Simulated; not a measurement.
## Nudged elastic band run: F₃GeH₅Si

The input (input.yaml):

```yaml
crystal:
  periodic: [false, false, false]
  atoms:
    - { symbol: Ge, position_ang: [-1.098023, -0.746375, 0.207201] }
    - { symbol: Si, position_ang: [-0.001003, 1.375681, 0.091473] }
    - { symbol: F, position_ang: [-0.067412, -2.101355, -0.20286] }
    - { symbol: F, position_ang: [-1.722741, -1.129688, 1.790573] }
    - { symbol: F, position_ang: [-2.463286, -0.888155, -0.869992] }
    - { symbol: H, position_ang: [2.684695, -0.675217, -0.654053] }
    - { symbol: H, position_ang: [2.081342, -1.146604, -0.575936] }
    - { symbol: H, position_ang: [1.106915, 1.363591, 1.099006] }
    - { symbol: H, position_ang: [0.512747, 1.536495, -1.306145] }
    - { symbol: H, position_ang: [-1.033235, 2.411628, 0.420731] }
basis:
  gaussian: { orbitals: def2-SVP }
hamiltonian:
  xc: pbe
  dispersion: d4
neb:
  order_check: false
  images: 7
  f_tol: 0.2
  max_iterations: 60
  final_atoms:
    - { symbol: Ge, position_ang: [-0.52054558, -1.90267467, -0.11181308] }
    - { symbol: Si, position_ang: [0.59972163, 1.8986172, 0.08550086] }
    - { symbol: F, position_ang: [-1.51748822, -3.23966202, -0.58220889] }
    - { symbol: F, position_ang: [-0.67364385, -1.76038464, 1.60711497] }
    - { symbol: F, position_ang: [-1.26983602, -0.49062184, -0.80083471] }
    - { symbol: H, position_ang: [1.03660319, 0.59089119, 0.69355895] }
    - { symbol: H, position_ang: [0.93038969, -2.0798734, -0.56883955] }
    - { symbol: H, position_ang: [1.536465, 2.97235313, 0.56487346] }
    - { symbol: H, position_ang: [0.678271, 1.79998475, -1.41042403] }
    - { symbol: H, position_ang: [-0.79993785, 2.2113713, 0.52307001] }
  initial_path:
    images:
      - { positions_ang: [[-1.098023, -0.746375, 0.207201], [-0.001003, 1.375681, 0.091473], [-0.067412, -2.101355, -0.20286], [-1.722741, -1.129688, 1.790573], [-2.463286, -0.888155, -0.869992], [2.684695, -0.675217, -0.654053], [2.081342, -1.146604, -0.575936], [1.106915, 1.363591, 1.099006], [0.512747, 1.536495, -1.306145], [-1.033235, 2.411628, 0.420731]] }
      - { positions_ang: [[-1.08928188, -0.74980664, 0.13576098], [0.1210083, 1.39427201, 0.05983894], [-0.0982811, -2.05444685, -0.46828652], [-1.40510692, -1.24806407, 1.71309657], [-2.53618559, -1.03670087, -0.69458425], [2.36546175, -0.55200261, -0.46605854], [1.78901167, -1.11435639, -0.4021052], [1.09588527, 1.4174565, 1.14898493], [0.67354244, 1.51377668, -1.3124845], [-0.91605495, 2.42987323, 0.28583558]] }
      - { positions_ang: [[-1.08054075, -0.75323828, 0.06432095], [0.24301959, 1.41286302, 0.02820489], [-0.1291502, -2.0075387, -0.73371303], [-1.08747284, -1.36644014, 1.63562014], [-2.60908517, -1.18524674, -0.51917649], [2.0462285, -0.42878822, -0.27806408], [1.49668134, -1.08210877, -0.22827441], [1.08485554, 1.47132201, 1.19896386], [0.83433789, 1.49105836, -1.318824], [-0.79887491, 2.44811847, 0.15094016]] }
      - { positions_ang: [[-1.07179963, -0.75666992, -0.00711907], [0.36503089, 1.43145403, -0.00342917], [-0.16001929, -1.96063055, -0.99913955], [-0.76983876, -1.48481621, 1.55814371], [-2.68198476, -1.33379261, -0.34376874], [1.72699525, -0.30557384, -0.09006962], [1.20435102, -1.04986116, -0.05444361], [1.07382581, 1.52518751, 1.2489428], [0.99513333, 1.46834005, -1.3251635], [-0.68169486, 2.4663637, 0.01604474]] }
      - { positions_ang: [[-1.06305851, -0.76010157, -0.0785591], [0.48704219, 1.45004504, -0.03506322], [-0.19088839, -1.9137224, -1.26456606], [-0.45220468, -1.60319228, 1.48066728], [-2.75488434, -1.48233847, -0.16836099], [1.407762, -0.18235945, 0.09792485], [0.91202069, -1.01761355, 0.11938719], [1.06279609, 1.57905301, 1.29892173], [1.15592878, 1.44562173, -1.331503], [-0.56451481, 2.48460894, -0.11885068]] }
      - { positions_ang: [[-0.92743028, -1.04574484, -0.08687259], [0.51521205, 1.56218808, -0.0049222], [-0.52253835, -2.24520731, -1.09397677], [-0.50756447, -1.64249037, 1.51227921], [-2.38362226, -1.23440932, -0.32647942], [1.3149723, 0.01095321, 0.24683337], [0.91661294, -1.28317851, -0.0526695], [1.18121331, 1.92737804, 1.11540966], [1.03651433, 1.53421248, -1.35123326], [-0.62337057, 2.41629953, 0.0416295]] }
      - { positions_ang: [[-0.79180204, -1.33138812, -0.09518609], [0.54338191, 1.67433112, 0.02521882], [-0.85418831, -2.57669221, -0.92338748], [-0.56292427, -1.68178846, 1.54389113], [-2.01236018, -0.98648016, -0.48459785], [1.22218259, 0.20426587, 0.3957419], [0.92120519, -1.54874347, -0.22472618], [1.29963054, 2.27570307, 0.9318976], [0.91709989, 1.62280324, -1.37096351], [-0.68222633, 2.34799012, 0.20210967]] }
      - { positions_ang: [[-0.65617381, -1.61703139, -0.10349958], [0.57155177, 1.78647416, 0.05535984], [-1.18583827, -2.90817712, -0.75279818], [-0.61828406, -1.72108655, 1.57550305], [-1.6410981, -0.738551, -0.64271628], [1.12939289, 0.39757853, 0.54465042], [0.92579744, -1.81430844, -0.39678287], [1.41804777, 2.6240281, 0.74838553], [0.79768545, 1.71139399, -1.39069377], [-0.74108209, 2.27968071, 0.36258984]] }
      - { positions_ang: [[-0.52054558, -1.90267467, -0.11181308], [0.59972163, 1.8986172, 0.08550086], [-1.51748822, -3.23966202, -0.58220889], [-0.67364385, -1.76038464, 1.60711497], [-1.26983602, -0.49062184, -0.80083471], [1.03660319, 0.59089119, 0.69355895], [0.93038969, -2.0798734, -0.56883955], [1.536465, 2.97235313, 0.56487346], [0.678271, 1.79998475, -1.41042403], [-0.79993785, 2.2113713, 0.52307001]] }
```

Command:

```bash
$ dft run input.yaml --threads 2 --pin off --max-ram 3072MiB --backend cpu --events-out ev --progress --plain --runs-dir out
```

Output, in part (warnings, iteration lines, the closing report on the highest movable image, with atoms numbered from 0):

```
NEB end point (image 0): max|allowed force component| = 1.335e-3 eV/Å (the criterion of neb.relax_end_points is 4.000e-2)
NEB end point (image 8): max|allowed force component| = 2.138e-2 eV/Å (the criterion of neb.relax_end_points is 4.000e-2)
NEB iter   1: max|band force component| = 3.997e1 eV/Å  barrier→ = 11.1039 eV  barrier← = 11.0148 eV  Δτ_max = 0.2000 Å  (265 SCF iters)
NEB iter   2: max|band force component| = 1.098e1 eV/Å  barrier→ = 4.6523 eV  barrier← = 4.5633 eV  Δτ_max = 0.2000 Å  (239 SCF iters)
NEB iter   3: max|band force component| = 5.276e0 eV/Å  barrier→ = 3.6675 eV  barrier← = 3.5784 eV  Δτ_max = 0.2000 Å  (223 SCF iters)
NEB iter   4: max|band force component| = 2.005e0 eV/Å  barrier→ = 3.4318 eV  barrier← = 3.3427 eV  Δτ_max = 0.2000 Å  (225 SCF iters)
NEB iter   5: max|band force component| = 1.037e0 eV/Å  barrier→ = 2.9201 eV  barrier← = 2.8310 eV  Δτ_max = 0.1961 Å  (221 SCF iters)
NEB iter   6: max|band force component| = 6.469e-1 eV/Å  barrier→ = 2.6038 eV  barrier← = 2.5147 eV  Δτ_max = 0.2000 Å  (208 SCF iters)
NEB iter   7: max|band force component| = 6.945e-1 eV/Å  barrier→ = 2.5930 eV  barrier← = 2.5039 eV  Δτ_max = 0.2000 Å  (207 SCF iters)
NEB iter   8: max|band force component| = 7.301e-1 eV/Å  barrier→ = 2.8443 eV  barrier← = 2.7552 eV  Δτ_max = 0.1983 Å  (226 SCF iters)
NEB iter   9: max|band force component| = 7.276e-1 eV/Å  barrier→ = 3.2014 eV  barrier← = 3.1123 eV  Δτ_max = 0.2000 Å  (210 SCF iters)
NEB iter  10: max|band force component| = 6.357e-1 eV/Å  barrier→ = 3.6143 eV  barrier← = 3.5252 eV  Δτ_max = 0.0999 Å  (209 SCF iters)
NEB iter  11: max|band force component| = 1.016e0 eV/Å  barrier→ = 3.5244 eV  barrier← = 3.4353 eV  Δτ_max = 0.0997 Å  (203 SCF iters)
NEB iter  12: max|band force component| = 1.250e0 eV/Å  barrier→ = 3.3132 eV  barrier← = 3.2241 eV  Δτ_max = 0.1008 Å  (203 SCF iters)
NEB iter  13: max|band force component| = 1.850e0 eV/Å  barrier→ = 2.9084 eV  barrier← = 2.8193 eV  Δτ_max = 0.1030 Å  (208 SCF iters)
NEB iter  14: max|band force component| = 2.180e0 eV/Å  barrier→ = 2.3606 eV  barrier← = 2.2715 eV  Δτ_max = 0.1001 Å  (208 SCF iters)
NEB iter  15: max|band force component| = 1.267e0 eV/Å  barrier→ = 2.4148 eV  barrier← = 2.3257 eV  Δτ_max = 0.0995 Å  (202 SCF iters)
NEB iter  16: max|band force component| = 1.096e0 eV/Å  barrier→ = 2.6003 eV  barrier← = 2.5112 eV  Δτ_max = 0.1005 Å  (201 SCF iters)
NEB iter  17: max|band force component| = 6.297e-1 eV/Å  barrier→ = 2.8227 eV  barrier← = 2.7336 eV  Δτ_max = 0.1005 Å  (202 SCF iters)
NEB iter  18: max|band force component| = 1.090e0 eV/Å  barrier→ = 2.8829 eV  barrier← = 2.7938 eV  CI = image 4  Δτ_max = 0.1964 Å  (204 SCF iters)
NEB iter  19: max|band force component| = 1.128e0 eV/Å  barrier→ = 2.9311 eV  barrier← = 2.8420 eV  CI = image 4  Δτ_max = 0.2000 Å  (191 SCF iters)
NEB iter  20: max|band force component| = 1.121e0 eV/Å  barrier→ = 3.1984 eV  barrier← = 3.1093 eV  CI = image 4  Δτ_max = 0.1850 Å  (210 SCF iters)
NEB iter  21: max|band force component| = 6.697e-1 eV/Å  barrier→ = 3.1125 eV  barrier← = 3.0235 eV  CI = image 4  Δτ_max = 0.1284 Å  (201 SCF iters)
NEB iter  22: max|band force component| = 4.637e-1 eV/Å  barrier→ = 3.0769 eV  barrier← = 2.9878 eV  CI = image 4  Δτ_max = 0.1339 Å  (199 SCF iters)
NEB iter  23: max|band force component| = 1.987e-1 eV/Å  barrier→ = 3.0638 eV  barrier← = 2.9747 eV  CI = image 4  Δτ_max = 0.0000 Å  (396 SCF iters)
Total energy: -72590.66231713 eV, -2667.6576364365 hartree
Atom 0 at    -0.426631    -1.075956    -0.036416 Å, force    -0.119434    -0.081456    -0.123242 eV/Å
Atom 1 at     0.256836     1.443337     0.130754 Å, force    -0.016917     0.056679    -0.063705 eV/Å
Atom 2 at    -0.766750    -2.786673    -0.195668 Å, force     0.017324     0.007110     0.022920 eV/Å
Atom 3 at    -0.720593    -0.954643     1.685422 Å, force    -0.043791    -0.005698     0.129526 eV/Å
Atom 4 at    -1.449305    -0.555370    -1.368966 Å, force     0.043535     0.019506     0.038852 eV/Å
Atom 5 at     1.035596    -0.369244    -0.283376 Å, force     0.053082     0.076825     0.024569 eV/Å
Atom 6 at     1.262025    -1.472521    -0.460793 Å, force     0.051858    -0.060565    -0.044867 eV/Å
Atom 7 at     1.193221     1.790349     1.256675 Å, force    -0.005769    -0.026161    -0.022923 eV/Å
Atom 8 at     0.743971     2.034420    -1.167608 Å, force    -0.020994     0.015150     0.050818 eV/Å
Atom 9 at    -1.128370     1.946303     0.439973 Å, force     0.041106    -0.001390    -0.011948 eV/Å
Dipole moment:     0.433390     0.389918    -0.039721 e Å
```

It converged. The threshold of 0.2 eV/Å is loose, so the images may lie well off the minimum-energy path. Neighbouring images differ by up to 2.6 eV, so the band resolves the path poorly. The order of the stationary point at the top wasn't checked. The orbitals stay closed-shell, which can raise the energy where a bond breaks towards radicals; this wasn't checked here.

Final band (atoms are numbered from 1 in the order of the input):

```
image  path coordinate (Å)  energy (kcal/mol)  Ge1–Si2 (Å)  H6–H7 (Å)  Ge1–H7 (Å)
    0                 0.00                0.0         2.39       0.77        3.30
    1                 0.77                2.1         2.39       0.77        2.90
    2                 1.54               10.4         2.40       0.77        2.59
    3                 2.32               29.1         2.44       0.79        2.25
    4                 3.09               70.7         2.62       1.14        1.79
    5                 4.08               10.6         3.17       1.92        1.53
    6                 5.07                2.6         3.72       2.50        1.53
    7                 6.07                2.1         3.91       2.89        1.53
    8                 7.06                2.1         3.97       2.96        1.53
```

Run time: 3.2 min on 2 threads of Intel(R) Xeon(R) 6975P-C (Granite Rapids), on a shared host, peak memory 0.18 GiB.
